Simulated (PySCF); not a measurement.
B(H)2(OH)(NH3) (BH6NO), SMILES BO.N (of its parts, which are bonded in the computed structure), neutral, multiplicity 1. Atoms are numbered in the order given.

```xyz
9

B     -0.4924    -0.1952     0.4393
H     -0.2598    -1.0515     1.2741
H     -1.6564    -0.1646     0.0745
O      0.1172     1.0720     0.7234
H     -0.4593     1.7980     0.4912
N      0.3337    -0.7829    -0.9000
H      0.1862    -0.1926    -1.7126
H      0.0520    -1.7315    -1.1255
H      1.3262    -0.7775    -0.6851
```
Charge 0, spin multiplicity 1.

Geometry optimised at PBE0-D3(BJ)/def2-TZVP.

Level of theory: PBE0-D3(BJ)/def2-TZVP in PySCF 2.14.0.

Harmonic, unscaled wavenumbers; measured fundamentals usually lie a few per cent lower.

| mode | ν (cm⁻¹) | IR (km/mol) | moving atoms (share of kinetic energy) |
|---|---|---|---|
| 1 | 180 | 2.7 | H 92 % |
| 2 | 261 | 54.6 | H 53 %, O 30 %, N 13 % |
| 3 | 351 | 37.5 | H 70 %, O 10 %, N 10 %, B 9 % |
| 4 | 571 | 50.1 | B 42 %, N 30 %, H 28 % |
| 5 | 627 | 1.3 | H 92 % |
| 6 | 804 | 42.0 | H 56 %, N 17 %, B 13 %, O 13 % |
| 7 | 880 | 52.2 | H 89 %, B 8 % |
| 8 | 1036 | 47.5 | H 37 %, O 34 %, B 28 % |
| 9 | 1069 | 20.3 | H 82 %, N 9 % |
| 10 | 1136 | 118.3 | H 76 %, B 14 %, O 9 % |
| 11 | 1185 | 113.1 | H 84 %, B 13 % |
| 12 | 1249 | 104.1 | H 65 %, B 31 % |
| 13 | 1293 | 161.5 | H 84 %, N 16 % |
| 14 | 1644 | 29.9 | H 95 % |
| 15 | 1658 | 27.3 | H 95 % |
| 16 | 2409 | 187.8 | H 95 % |
| 17 | 2446 | 298.2 | H 89 %, B 11 % |
| 18 | 3474 | 2.2 | H 98 % |
| 19 | 3592 | 32.8 | H 92 %, N 8 % |
| 20 | 3603 | 30.3 | H 92 %, N 8 % |
| 21 | 3935 | 39.2 | H 94 % |
